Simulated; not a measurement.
A nudged elastic band was laid between two geometries of CHFGaN (5 atoms, charge 0, multiplicity 1).

The calculation used UKS B3LYP-D4/def2-SVP.

```
movable images  : 7
climbing image  : yes
spring          : 5.0 eV/Å²
optimiser       : quadratic models (default)
start path      : through a guess of the saddle point
force threshold : 0.03 eV/Å
iteration limit : 60
end points      : relaxed
```

Image 0:

```xyz
5
Properties=species:S:1:pos:R:3
N 1.214 -1.674 1.273
C 0.650 -0.862 0.662
Ga -0.259 0.523 -0.347
F -1.730 -0.053 -1.098
H 0.175 1.993 -0.532
```

Image 8:

```xyz
5
Properties=species:S:1:pos:R:3
N 1.691 -1.463 1.509
C 0.958 -0.854 0.855
Ga -1.965 1.796 -1.826
F -0.901 0.727 -0.817
H 0.267 -0.279 0.237
```

(1) Which bonds break or form, and what moves?

(2) Give the energies along the band, and the barrier.

(3) What is the geometry of the highest image?

Results:

(1) Bonds broken: C2–Ga3, Ga3–H5. Bonds formed: C2–H5. CHFGaN becomes FGa + HCN (or HNC).

(2) The forces met the threshold. The highest image is number 2 of 0 to 8, 2.87 eV above the first end and 3.18 eV above the last; the last end lies 0.31 eV below the first. Neighbouring images differ by up to 2.8 eV, so the band resolves the path poorly. A vibrational analysis at the climbing image gives one clearly imaginary mode, 1008i cm⁻¹: a first-order saddle point. The orbitals were unrestricted but ended closed-shell.

| image | path coordinate (Å) | energy (eV) | C2–Ga3 (Å) | Ga3–H5 (Å) | C2–H5 (Å) |
| --- | --- | --- | --- | --- | --- |
| 0 | 0.00 | 0.00 | 1.94 | 1.54 | 3.13 |
| 1 | 1.13 | 0.61 | 1.95 | 1.52 | 2.57 |
| 2 | 2.25 | 2.87 | 2.36 | 1.65 | 1.64 |
| 3 | 3.93 | 0.07 | 3.41 | 2.93 | 1.08 |
| 4 | 5.61 | -0.06 | 3.67 | 4.32 | 1.08 |
| 5 | 7.28 | -0.16 | 3.92 | 4.95 | 1.08 |
| 6 | 8.96 | -0.20 | 3.44 | 4.04 | 1.08 |
| 7 | 10.64 | -0.27 | 3.90 | 3.28 | 1.09 |
| 8 | 12.31 | -0.31 | 4.77 | 3.68 | 1.09 |

(3) 
```xyz
5
Properties=species:S:1:pos:R:3
N 1.531 -0.598 1.139
C 0.523 -0.920 0.609
Ga -0.644 0.701 -0.653
F -2.107 0.079 -1.370
H 0.746 0.664 0.233
```

Run time: 12 min on 2 threads of Intel(R) Xeon(R) 6975P-C (Granite Rapids), on a shared host, peak memory 0.29 GiB.
